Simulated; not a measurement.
Reactions of C$_{5}$H$_{3}$AlF$_{6}$O$_{4}$ (`[OH][Al-]1([OH])[O]C(C(F)(F)F)=CC(C(F)(F)F)=[O+]1`).

Program: an electronic-structure code. Geometries: PBE0-D4/def2-TZVP. ΔE: electronic, gas phase. CCSD(T)/CBS adds triple-zeta CCSD(T) − MP2 to the extrapolated MP2 energy (def2 sets, frozen cores). This one scheme is used for every species, atoms too. No spin–orbit coupling; open shells (•) take unrestricted orbitals. Spin–orbit coupling would lower the free atoms: a little for Al, C, F, O. def2 core potentials past Kr. Bonds to Sn are less sure, by a few kJ/mol each and by 10 to 20 or more in all where they break to atoms, as the def2 sets lack core-valence functions. Each species was taken in one conformer, which may not be the lowest.

```
                                                                                                                                                   reaction  CCSD/CBS(def2) (eV)
                                                                      `[OH][Al-]1([OH])[O]C(C(F)(F)F)=CC(C(F)(F)F)=[O+]1` → Al• + 5 C• + 6 F• + 3 H• + 4 O•                87.66
`[OH][Al-]1([OH])[O]C(C(F)(F)F)=CC(C(F)(F)F)=[O+]1` + `C=[CH][Al]([Cl])[Cl]` → `C=[CH][Al]([OH])[OH]` + `FC(F)(F)C1=CC(C(F)(F)F)=[O+][Al-]([Cl])([Cl])[O]1`                -0.03
      `[OH][Al-]1([OH])[O]C(C(F)(F)F)=CC(C(F)(F)F)=[O+]1` + `[OH][Al]([F])[Cl]` → `[OH][Al]([OH])[Cl]` + `[OH][Al-]1([F])[O]C(C(F)(F)F)=CC(C(F)(F)F)=[O+]1`                -0.14
        `[OH][Al-]1([OH])[O]C(C(F)(F)F)=CC(C(F)(F)F)=[O+]1` + `[OH][Al]([F])[F]` → `FC(F)(F)C1=CC(C(F)(F)F)=[O+][Al-]([F])([F])[O]1` + `[OH][Al]([OH])[OH]`                -0.14
      `[OH][Al-]1([OH])[O]C(C(F)(F)F)=CC(C(F)(F)F)=[O+]1` + `[OH][Al]([OH])[F]` → `[OH][Al-]1([F])[O]C(C(F)(F)F)=CC(C(F)(F)F)=[O+]1` + `[OH][Al]([OH])[OH]`                -0.14
                                      `[OH][Al-]1([OH])[O]C(C(F)(F)F)=CC(C(F)(F)F)=[O+]1` + HCl → `[OH][Al-]1([Cl])[O]C(C(F)(F)F)=CC(C(F)(F)F)=[O+]1` + H₂O                -0.31
                                       `[OH][Al-]1([OH])[O]C(C(F)(F)F)=CC(C(F)(F)F)=[O+]1` + H–F → `[OH][Al-]1([F])[O]C(C(F)(F)F)=CC(C(F)(F)F)=[O+]1` + H₂O                -0.62
        `[OH][Al-]1([OH])[O]C(C(F)(F)F)=CC(C(F)(F)F)=[O+]1` + `C[CH](C)[Sn][Cl]` → `C[CH](C)[Al]([OH])[OH]` + `FC(F)(F)C1=CC(C(F)(F)F)=[O+][Sn-]([Cl])[O]1`                 0.81
```

Task: Give the CCSD(T)/CBS values in the same order. (An estimate is asked.)

Result: The calculation gave: 89.85, -0.03, -0.14, -0.13, -0.13, -0.32, -0.61, 0.77 eV.

Largest T1 diagnostic: 0.018, for Al•.

Wall times of runs on species here (2 to 19 atoms): PBE0-D4/def2-TZVP relaxation (18 runs), 0.65 to 83 s each on 2 to 11 threads, plus one NVIDIA H100 GPU for 7 of the runs; PBE0-D4/def2-TZVP vibrational analysis (11 runs), 0.8 s to 4.3 min each on 2 to 11 threads, plus one NVIDIA H100 GPU for one of the runs. They ran on various AMD EPYC, Arm Neoverse and Intel Xeon processors (where recorded). Some hosts and some GPUs were shared, and the program was a development build.
